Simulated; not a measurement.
The numbers below are computed, except where a source is named.
Species: the cobalt ion Co13+. Configuration: [Ne] 3s2 3p2 (the NIST ground configuration).

Level of theory: Dirac Kohn-Sham, LDA (Slater exchange, VWN5 correlation), spin-unpolarised, spherical densities, point nucleus; open shells fill j = l - 1/2 first (a radial shooting solver on a logarithmic mesh with Libxc functionals).

Energy parts (Ry):
part                       energy
total                 -2630.13989
kinetic                2672.32560
electron-nucleus      -5875.65688
Hartree                 662.87728
exchange-correlation    -89.68590

Orbitals (lengths in bohr, moments of r in powers of bohr):
orbital  occ.  eigenvalue (Ry)       <r^4>     <r^2>  small-component weight
1s1/2       2        -586.5029  0.00004661  0.004259                9.42e-03
2s1/2       2        -94.76299    0.009920   0.07582                1.78e-03
2p1/2       2        -86.31305    0.007169   0.05976                1.76e-03
2p3/2       4        -85.20696    0.007498   0.06127                1.73e-03
3s1/2       2        -31.44675      0.3770    0.5048                5.47e-04
3p1/2       2        -28.79465      0.3821    0.4989                5.23e-04
3p3/2       0        -28.57734      0.3931    0.5064                5.18e-04

The highest occupied level is 3p1/2 at -391.77 eV. For comparison, the ionisation energy in NIST's Atomic Spectra Database is 410 eV (semi-empirical). In exact Kohn-Sham theory the highest level is minus the ionisation energy, but local and semilocal functionals leave it too shallow, through self-interaction and a potential that decays too fast; potentials with the right tail come closer. The density falls to 0.001 e/bohr^3 at r = 1.61 bohr.

Beside tabulated values, note that spin-unpolarised runs miss the spin-polarisation part of the exchange energy of open shells.

The calculation behind this took 0.09 s (wall time) on one thread (processor not recorded).
